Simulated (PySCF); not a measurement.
## Running PySCF for AtC

The script input.py:

```python
from pyscf import gto, dft

mol = gto.M(
    atom='At 0 0 0; C 0 0 2.135',
    basis='sbkjc',
    ecp={'At': 'sbkjc', 'C': 'sbkjc'},
    charge=0,
    spin=1,
    symmetry=True,
    verbose=3,
)
mf = dft.UKS(mol, xc='m062x')
mf.kernel()
mf.dip_moment()
print('orbital energies (hartree):', [e[max(0, n-3):n+3].round(4) for e, n in zip(mf.mo_energy, mol.nelec)])
```

```bash
$ OMP_NUM_THREADS=1 python input.py
```

The log:

```
SCF not converged.
SCF energy = -16.5230213963741 after 50 cycles  <S^2> = 0.94605552  2S+1 = 2.1872865
Dipole moment(X, Y, Z, Debye):  0.00000,  0.00000, -3.00694
orbital energies (hartree): [array([-0.3744, -0.3596, -0.2666, -0.2666, -0.014 ,  0.1627]), array([-0.3446, -0.3446, -0.3289, -0.028 , -0.028 ,  0.0058])]
```

In short: not converged: SCF.

Hardware: Arm Neoverse N1, 1 thread, shared host. Wall time 8.1 s.

The run did not converge; its numbers are not results.
